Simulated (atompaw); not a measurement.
# Building the PAW (atompaw) potential for Cu (Z = 29) (PBE, scalar-relativistic).

| Quantity | Value |
| --- | --- |
| Element | copper |
| Generator | atompaw 4.2.0.5 |
| Type | PAW |
| Functional | PBE |
| Relativity | scalar-relativistic |
| Frozen core | [Ne] |
| Valence charge | 19 |
| Reference configuration | 3s2 3p6 3d9 4s2 4p0 |
| Partial waves | 3s (bound): rc 1.25 bohr; 4s (bound): rc 1.25 bohr; 3p (bound): rc 1.00 bohr; 4p (bound, empty): rc 1.60 bohr; 3d (bound): rc 1.60 bohr; 3d channel at 0.1 Ry: rc 0.90 bohr |
| Local potential | troulliermartins scheme with l = 3 at 0 Ry, radius 1.50 bohr |
| Core correction | smooth core density matched at 1.35 bohr |
| Augmentation charge | besselshape compensation charge, radius 1.35 bohr; PAW radius 1.60 bohr; waves and projectors: custom rrkj vanderbiltortho |

All-electron outer shells of the reference configuration (PBE, scalar-relativistic, ld1.x):

```tsv
shell	level (eV)	outermost node (bohr)	outermost maximum (bohr)
2s	-1068.26	0.07	0.20
2p	-922.70	–	0.16
3s	-120.00	0.29	0.61
3p	-77.31	0.26	0.62
3d	-9.52	–	0.60
4s	-5.81	0.88	2.16
4p	-1.17	0.96	3.14
```

(1) Is a potential produced?

## Answers

(1) No. atompaw 4.2.0.5 stopped with "atompaw: The overlap operator has at least one negative eigenvalue!": the overlap operator built from these waves and projectors is not positive definite.

The atompaw run behind this lasted 7.6 s of wall time on one thread (processor not recorded).
